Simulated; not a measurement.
Species: CH2ClF, charge 0, singlet. CH2ClF (SMILES FCCl).
B3LYP-D3(BJ)/def2-TZVP minimum from the program:
```
C
F 1 1.3648
H 1 1.0869 2 109.13
H 1 1.0869 3 112.77 2 -121.45
Cl 1 1.7846 3 107.69 4 -118.67
```

Quantity: enthalpy of formation at 298 K (by atomisation, with harmonic B3LYP-D3(BJ) thermal terms and the atoms' measured values of the G2/97 table; no spin-orbit terms), in kJ/mol. UHF or UKS for unpaired electrons; spin-orbit terms are left out. CBS(X,Y): correlation extrapolated as X^-3, Hartree-Fock from the larger set (Q,5: extrapolated as (X+1)exp(-9√X)). A bracket is a step between two methods taken in the basis named. Functionals run without relativity, which enters their misses. 'core' is core correlation in cc-pwCVTZ (1s frozen past Ne), 'X2C' scalar relativity in cc-pVTZ-DK, both at CCSD(T). Where a partner has so few electrons that a lower coupled-cluster level is exact, that level stands in.

Measured: -63.0 kcal/mol, -263.7 kJ/mol (Active Thermochemical Tables 1.112 (ions: stationary electron), as tabulated in the package chemicals); atomic spin-orbit terms, which the calculations lack, would raise the computed values.

Problem. What does PBE/def2-TZVPD give here, and how do the other levels compare?

Solution. PBE gives -319.1 kJ/mol, 55.4 kJ/mol below it. Errors of the others: r2SCAN/def2-TZVPD -10.2; B3LYP/def2-TZVPD 14.3; CCSD(T)/CBS(cc-pV(Q+d)Z,cc-pV(5+d)Z) + core + X2C -7.5; CCSD(T)/CBS(cc-pV(Q+d)Z,cc-pV(5+d)Z) + [CCSDT(Q) - CCSD(T)]/cc-pV(D+d)Z + core + X2C -9.3 kJ/mol. Nearer than PBE: r2SCAN/def2-TZVPD, B3LYP/def2-TZVPD, CCSD(T)/CBS(cc-pV(Q+d)Z,cc-pV(5+d)Z) + core + X2C, CCSD(T)/CBS(cc-pV(Q+d)Z,cc-pV(5+d)Z) + [CCSDT(Q) - CCSD(T)]/cc-pV(D+d)Z + core + X2C.
